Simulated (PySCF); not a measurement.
Precursor series Ti OCH3-SH. Isolated molecules, 0 K electronic values unless said otherwise. One relaxed conformer stands for each flexible species; it need not be the lowest.

The HOMO from two functionals at the same geometries (BP86-D3(BJ)/def2-SVP), both in PySCF: PBE-D3(BJ)/def2-TZVP and TPSSh-D3(BJ)/def2-TZVP. 

| species | PBE-D3(BJ)/def2-TZVP (eV) | TPSSh-D3(BJ)/def2-TZVP (eV) |
|---|---|---|
| 0 of 4 OCH3 replaced by SH ([Ti(OCH3)4]) | -6.02 | -6.71 |
| 2 of 4 OCH3 replaced by SH ([Ti(OCH3)2(SH)2]) | -5.79 | -6.33 |
| 3 of 4 OCH3 replaced by SH ([Ti(OCH3)(SH)3]) | -6.26 | -6.81 |
| 4 of 4 OCH3 replaced by SH | -6.72 | -7.28 |

Over these rows, drawn at random from the members with no instability flagged (it was tested for open shells, ions and some series alone), PBE minus TPSSh-D3(BJ): mean +0.59 eV, from +0.55 eV to +0.70 eV.
